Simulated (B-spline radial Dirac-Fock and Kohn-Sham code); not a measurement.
Scattering functions of F⁻

System: F⁻, [He] 2s2 2p6, inside a Watson sphere of charge +1 and radius 1.596 Å (a model of the Madelung potential; inside it an electron's potential energy is lowered by 9.0 eV).

Level of theory: relativistic Hartree-Fock (Dirac-Fock) wave functions, averaged over the configuration; an atomic code on a B-spline grid. f₀ is the Fourier transform of the spherical electron density, S the Waller-Hartree incoherent function, and s = sin θ/λ.

```csv
s (Å⁻¹),f₀,S
0,10.000,0.000
0.06,9.612,0.523
0.08,9.332,0.883
0.1,8.996,1.296
0.13,8.420,1.964
0.16,7.794,2.640
0.2,6.949,3.497
0.25,5.953,4.456
0.32,4.764,5.567
0.4,3.728,6.524
0.5,2.844,7.326
0.63,2.169,7.935
0.79,1.748,8.352
0.99,1.492,8.687
1.25,1.288,9.024
1.57,1.072,9.352
1.97,0.825,9.632
2.48,0.571,9.829
3.12,0.355,9.935
3.92,0.200,9.980
4.93,0.103,9.995
6.2,0.049,9.999
7.8,0.022,10.000
```

f₀ starts at the number of electrons, 10, and has fallen to half at s ≈ 0.31 Å⁻¹. The sum of ⟨r²⟩ over the electrons is 15.24 bohr².

Values without a named source are computed, but for edge energies of neutral atoms, which are taken from tables.
